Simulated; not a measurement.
One change: `C=N[BH][AlH][NH2]` becomes `CB[BH][AlH][NH2]`.

PBE0-D4/def2-TZVP geometries, multiplicity 1. Each molecule was computed in one conformer, which needn't be the lowest. `CB[BH][AlH][NH2]` holds a close contact that its SMILES doesn't draw: H···B 1.32 Å.

```csv
property,`C=N[BH][AlH][NH2]`
HOMO energy (ωB97M-V/def2-TZVPP) / eV,-8.83
HOMO–LUMO gap (ωB97M-V/def2-TZVPP) / eV,9.38
HOMO energy (B3LYP/def2-TZVPP) / eV,-6.66
HOMO energy (PBE/def2-TZVPP) / eV,-5.80
HOMO–LUMO gap (B3LYP/def2-TZVPP) / eV,5.27
zero-point energy (PBE0-D4/def2-TZVP) / kJ/mol,200.3
```

**Question.** Give the same properties after the change, and the shifts. (An estimate is asked.)

**Answer.** The calculation gave: 
| property | `CB[BH][AlH][NH2]` | shift |
| --- | --- | --- |
| HOMO energy (ωB97M-V/def2-TZVPP) / eV | -8.68 | 0.15 |
| HOMO–LUMO gap (ωB97M-V/def2-TZVPP) / eV | 9.37 | -0.01 |
| HOMO energy (B3LYP/def2-TZVPP) / eV | -6.38 | 0.28 |
| HOMO energy (PBE/def2-TZVPP) / eV | -5.56 | 0.24 |
| HOMO–LUMO gap (B3LYP/def2-TZVPP) / eV | 5.13 | -0.14 |
| zero-point energy (PBE0-D4/def2-TZVP) / kJ/mol | 247.0 | 46.7 |

With PBE0 the HOMO rises by 0.23 eV and the LUMO rises by 0.10 eV, so the gap narrows by about 0.13 eV. PBE moves the HOMO by 0.24 eV and ωB97M-V by 0.15 eV. The zero-point energy changes by 46.7 kJ/mol with +6 modes.

B3LYP here is the variant with VWN-RPA as its local correlation; programs differ in this.

Positive LUMOs are unbound, so they and the gaps depend on the basis.

Wall-clock times of runs on species here (11 to 13 atoms): PBE0-D4/def2-TZVPP single point (2 runs), 2.2 to 3.3 s each; B97M-V/def2-TZVPP single point (2 runs), 7 to 9.5 s each; wB97M-V/def2-TZVPP single point (2 runs), 8.5 to 12 s each; PBE0-D4/def2-TZVP relaxation (2 runs), 57 to 64 s each; PBE0-D4/def2-TZVP vibrational analysis (2 runs), 1.9 to 2.9 min each. They ran on 4 threads of Arm Neoverse V1 (where recorded). Some hosts were shared, so the times are rough. The program was a development build.
